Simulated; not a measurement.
C28H34, a nanocrystal cut from hexagonal diamond. Total charge 0; triplet. Geometry PBE-D4/def2-SVP, that of the neutral singlet; atoms count from 1.

```xyz
62

C    -1.829   -2.938    0.288
C    -0.916   -3.150   -0.922
C     1.284   -2.828    0.337
C     0.377   -2.324   -0.820
C    -2.077   -1.443    0.544
C    -2.909   -0.810   -0.612
C     0.114   -1.212    1.914
C     1.471   -1.735    1.390
C    -0.742   -0.663    0.711
C     0.079   -0.811   -0.611
C    -2.116    0.303   -1.300
C    -0.751   -0.204   -1.803
C     2.236   -0.552    0.770
C     1.419   -0.005   -0.455
C     2.238   -0.079   -1.755
C     0.041    0.936   -2.467
C     1.399    0.418   -2.960
C     0.362   -0.125    2.970
C    -1.053    0.842    0.917
C    -1.868    1.427   -0.286
C     1.100    1.050    2.311
C     2.466    0.532    1.833
C     0.267    1.630    1.107
C     1.051    1.480   -0.220
C    -1.099    2.598   -0.915
C     0.241    2.053   -1.430
C    -0.059    3.117    1.327
C    -0.861    3.695    0.131
H    -2.801   -3.456    0.137
H    -1.378   -3.407    1.188
H    -0.657   -4.226   -1.029
H    -1.459   -2.882   -1.853
H     0.849   -3.736    0.807
H     2.280   -3.130   -0.050
H     0.917   -2.432   -1.784
H    -2.636   -1.337    1.500
H    -3.194   -1.586   -1.354
H    -3.861   -0.391   -0.224
H    -0.429   -2.054    2.392
H     2.056   -2.136    2.247
H    -2.694    0.705   -2.162
H    -0.922   -0.993   -2.567
H     3.219   -0.924    0.405
H     2.604   -1.113   -1.918
H     3.148    0.544   -1.619
H    -0.546    1.331   -3.325
H     1.233   -0.401   -3.691
H     1.929    1.224   -3.509
H     0.978   -0.540    3.797
H    -0.590    0.205    3.432
H    -1.665    0.946    1.836
H    -2.849    1.799    0.080
H     1.251    1.858    3.058
H     3.025    0.100    2.692
H     3.097    1.354    1.439
H     1.995    2.055   -0.135
H    -1.686    3.007   -1.766
H     0.811    2.882   -1.901
H    -0.625    3.220    2.277
H     0.894    3.670    1.473
H    -1.838    4.099    0.469
H    -0.319    4.542   -0.338
```

Single mean-field runs in def2-SVP are fitted with def2-universal-jkfit. At PBE0-D4/def2-SVP a singlet of charge 0 lies 6.79 eV below the triplet at the same geometry.

(1) Estimate the Mulliken populations of the heavy atoms from the PBE0/def2-SVP orbitals of the program.

(2) Where does the spin sit?

(3) And the Mayer bond orders between heavy atoms (over 0.3)?

## Answers

(1) 
```
atom  charge (e)  spin (α − β)
  C1        0.03         -0.01
  C2        0.03          0.00
  C3        0.16          0.00
  C4       -0.09          0.01
  C5       -0.07          0.05
  C6        0.17          0.00
  C7       -0.07          0.00
  C8       -0.08          0.02
  C9       -0.22          0.05
 C10       -0.20          0.08
 C11       -0.01          0.01
 C12        0.01          0.03
 C13       -0.07          0.00
 C14       -0.27          0.04
 C15        0.12          0.03
 C16       -0.02          0.01
 C17        0.11          0.01
 C18        0.21         -0.01
 C19        0.13          0.02
 C20       -0.02          0.00
 C21       -0.13          0.01
 C22        0.22         -0.01
 C23       -0.31          0.06
 C24        0.10          0.01
 C25       -0.01          0.03
 C26        0.00         -0.01
 C27        0.12          0.00
 C28        0.09         -0.01
```
Mulliken values depend strongly on the basis.

(2) Summed by element: C 0.45, H 1.55, of 2 unpaired in all. Largest on single atoms: H56 0.17, H51 0.16, H58 0.14.

(3) C1–C2 1.06 (1.53 Å); C1–C5 1.06 (1.54 Å); C2–C4 1.05 (1.54 Å); C3–C4 1.02 (1.55 Å); C3–C8 1.07 (1.53 Å); C4–C10 0.98 (1.56 Å); C5–C6 1.04 (1.56 Å); C5–C9 0.95 (1.56 Å); C6–C11 1.06 (1.53 Å); C7–C8 1.01 (1.55 Å); C7–C9 0.91 (1.58 Å); C7–C18 1.10 (1.54 Å); C8–C13 1.01 (1.54 Å); C9–C10 0.90 (1.56 Å); C9–C19 1.05 (1.55 Å); C10–C12 0.92 (1.57 Å); C10–C14 0.92 (1.57 Å); C11–C12 1.00 (1.54 Å); C11–C20 1.03 (1.53 Å); C12–C16 1.00 (1.54 Å); C13–C14 0.92 (1.57 Å); C13–C22 1.10 (1.54 Å); C14–C15 1.01 (1.54 Å); C14–C24 1.04 (1.55 Å); C15–C17 1.09 (1.55 Å); C16–C17 1.06 (1.53 Å); C16–C26 1.04 (1.54 Å); C18–C21 1.08 (1.54 Å); C19–C20 0.97 (1.57 Å); C19–C23 0.97 (1.55 Å); C20–C25 0.99 (1.54 Å); C21–C22 1.08 (1.54 Å); C21–C23 0.92 (1.58 Å); C23–C24 0.97 (1.55 Å); C23–C27 1.06 (1.54 Å); C24–C26 0.97 (1.56 Å); C25–C26 1.00 (1.54 Å); C25–C28 1.08 (1.53 Å); C27–C28 1.09 (1.55 Å).
